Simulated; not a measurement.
Species: La III. Configuration: [Xe] 5d1.

Calculated with a radial shooting solver on a logarithmic mesh with Libxc functionals: scalar-relativistic Kohn-Sham, r2SCAN, spin-polarised, spherical densities, finite nucleus; open shells are filled with parallel spins first (spin-orbit coupling, left out, can overturn this in heavy ions); meta-GGA in the generalised Kohn-Sham scheme; Fermi nuclear charge, rms radius 4.855 fm.

Energy parts (hartree):
part                       energy
total                  -8493.3608
kinetic                 8983.8119
electron-nucleus      -20527.0085
Hartree                 3253.2250
exchange-correlation    -203.3892

Orbitals (lengths in bohr, moments of r in powers of bohr; r(max) is where P^2 peaks):
orbital	occ.	eigenvalue (hartree)	<r^4>	r(max)	<1/r>
1s down	1	-1426.845	1.921e-06	0.01608	62.01
1s up	1	-1426.845	1.921e-06	0.01608	62.01
2s up	1	-228.2286	0.0003188	0.09089	14.29
2s down	1	-228.2266	0.0003188	0.09089	14.29
2p up	3	-204.4830	0.0002331	0.07314	13.55
2p down	3	-204.4817	0.0002331	0.07314	13.55
3s up	1	-49.44769	0.01300	0.2600	5.187
3s down	1	-49.44737	0.01300	0.2600	5.187
3p up	3	-41.82070	0.01363	0.2546	4.909
3p down	3	-41.82021	0.01362	0.2546	4.909
3d up	5	-30.87398	0.01147	0.2104	4.646
3d down	5	-30.87274	0.01147	0.2104	4.646
4s up	1	-10.46385	0.3386	0.6084	2.145
4s down	1	-10.46151	0.3389	0.6084	2.145
4p up	3	-7.96862	0.4452	0.6352	1.980
4p down	3	-7.96658	0.4455	0.6352	1.980
4d up	5	-4.34618	0.7636	0.6714	1.722
4d down	5	-4.34413	0.7628	0.6715	1.722
5s up	1	-1.93435	11.11	1.415	0.8405
5s down	1	-1.92053	10.88	1.411	0.8457
5p up	3	-1.31395	19.98	1.591	0.7232
5p down	3	-1.29164	19.20	1.582	0.7309
5d up	1	-0.54162	94.63	2.123	0.5016
5d down	0	-0.49347	89.20	2.078	0.5177

The highest occupied level is 5d up at -14.738 eV. For comparison, the ionisation energy in NIST's Atomic Spectra Database is 19.177 eV (measured). In exact Kohn-Sham theory the highest level is minus the ionisation energy, but local and semilocal functionals leave it too shallow, through self-interaction and a potential that decays too fast; potentials with the right tail come closer. The electron density at the nucleus is 3.646e+05 e/bohr^3 (large components only). Summed over all electrons, <r^2> = 47.44 bohr^2, which gives a Langevin (diamagnetic) susceptibility term of -37.6 x 10^-6 cm^3/mol.

Timing: the run behind this took 0.14 s on one thread (processor not recorded).
